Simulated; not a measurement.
Species: Rn4+. Configuration: [Xe] 4f14 5d9 6s2 6p2 5f1 (not the ground configuration). All-electron calculation, scalar-relativistic Kohn-Sham, PBE, spin-unpolarised, spherical densities, finite nucleus; Fermi nuclear charge, rms radius 5.6915 fm. Program: a radial shooting solver on a logarithmic mesh with Libxc functionals.

Radial electron density D(r) = 4 pi r^2 rho(r):

| r (bohr) | D(r) (e/bohr) |
|---|---|
| 0.001265 | 21.54 |
| 0.001729 | 32.32 |
| 0.002362 | 47.05 |
| 0.003227 | 65.77 |
| 0.004408 | 87.02 |
| 0.006022 | 107.0 |
| 0.008227 | 119.8 |
| 0.01124 | 120.5 |
| 0.01535 | 111.6 |
| 0.02098 | 108.4 |
| 0.02866 | 127.8 |
| 0.03915 | 158.8 |
| 0.05349 | 160.9 |
| 0.07307 | 134.1 |
| 0.09983 | 139.5 |
| 0.1364 | 155.8 |
| 0.1863 | 111.8 |
| 0.2545 | 94.43 |
| 0.3477 | 106.9 |
| 0.4713 | 65.11 |
| 0.6438 | 34.20 |
| 0.8796 | 26.35 |
| 1.202 | 13.89 |
| 1.642 | 6.218 |
| 2.243 | 2.552 |
| 3.064 | 0.5751 |
| 4.186 | 0.05648 |
| 5.718 | 0.002194 |

D(r) has 4 maxima, at r = 0.00973, 0.0467, 0.129, 0.326 bohr, and minima at 0.0192, 0.0824, 0.233 bohr, inside which lie 1.86, 10.91, 30.16 electrons.

Time and hardware: the calculation behind this took 0.22 s on one thread (processor not recorded).
